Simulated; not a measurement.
Species: the dubnium ion Db+. Configuration: [Rn] 5f14 6d2.5 7s1.5 (fractional occupations, a model configuration). Method: scalar-relativistic Kohn-Sham, BLYP, spin-unpolarised, spherical densities, finite nucleus; Fermi nuclear charge, rms radius 5.96 fm (estimated from 0.836 A^(1/3) + 0.57 fm); computed with a radial shooting solver on a logarithmic mesh with Libxc functionals.

Unscreened Slater integrals over Kohn-Sham orbitals (eV).

integral,value
"F0(6d,6d)",10.622
"F2(6d,6d)",5.4916
"F4(6d,6d)",3.6006
"F0(6d,7s)",9.1708
"G2(6d,7s)",3.6627
"F0(6d,5f)",13.582
"F2(6d,5f)",3.7384
"F4(6d,5f)",1.8286
"G1(6d,5f)",1.5828
"G3(6d,5f)",1.2727
"G5(6d,5f)",0.98330
"F0(6d,6p)",12.743
"F2(6d,6p)",5.7759
"G1(6d,6p)",6.1715
"G3(6d,6p)",3.8410
"F0(7s,7s)",8.3695
"F0(7s,5f)",10.665
"G3(7s,5f)",0.48673
"F0(7s,6p)",10.218
"G1(7s,6p)",1.1380
"F0(5f,5f)",27.492
"F2(5f,5f)",13.765
"F4(5f,5f)",9.0585
"F6(5f,5f)",6.6823
"F0(5f,6p)",20.187
"F2(5f,6p)",8.3725
"G2(5f,6p)",4.7563
"G4(5f,6p)",3.6160
"F0(6p,6p)",17.366
"F2(6p,6p)",9.4875

Derived for the open shells (J is the average intra-shell exchange parameter used in DFT+U). 6d: Racah B = F2/49 - 5 F4/441 = 0.07125 eV, C = 35 F4/441 = 0.2858 eV, C/B = 4.01, F4/F2 = 0.656, J = (F2 + F4)/14 = 0.6494 eV.

The run behind this took 0.18 s of wall time on one thread (processor not recorded).
